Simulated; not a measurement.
Results of a calculation; reference values are marked as such.
All-electron atom: Ce+ in [Xe] 4f1 5d2. Code: a radial shooting solver on a logarithmic mesh with Libxc functionals. Model: non-relativistic Kohn-Sham, exchange-only PBE, spin-polarised, spherical densities, point nucleus; open shells are filled with parallel spins first (spin-orbit coupling, left out, can overturn this in heavy ions); relativity is left out, which matters for an element this heavy.

Local quantities along the radius. ELF = 1/(1 + alpha^2) is the electron localisation function; alpha = (tau - tau_W)/tau_unif compares the Pauli kinetic energy density with that of the uniform gas (summed over spins).

```
   r/bohr * ELF (the largest magnitude, 1, reaches the edge; | marks zero)
 0.001359 |                                                      *
 0.001827 |                                                      *
 0.002456 |                                                      *
 0.003302 |                                                      *
 0.004439 |                                                      *
 0.005969 |                                                      *
 0.008089 |                                                      *
  0.01088 |                                                      *
  0.01462 |                                                    *
  0.01966 |                                                *
  0.02643 |                                 *
  0.03554 |                  *
  0.04778 |                     *
  0.06475 |                                   *
  0.08705 |                                       *
    0.117 |                         *
   0.1574 |                   *
   0.2116 |                                    *
   0.2844 |                                      *
   0.3824 |            *
   0.5183 |                           *
   0.6968 |                                         *
   0.9369 |                      *
     1.26 |               *
    1.693 |                                       *
    2.277 |                                  *
    3.061 |             *
    4.149 |   *
    5.578 |*
    7.499 *
    10.08 *
```

On this mesh the ELF has minima near r = 0.041, 0.14, 0.45, 1.1 bohr, which separate the shells, and maxima near 0.075 (0.73), 0.25 (0.75), 0.70 (0.77), 2.0 (0.74).

Time and hardware: the run behind this took 0.19 s (wall time) on one thread of Arm Neoverse V2. The host was shared, so the time is rough.
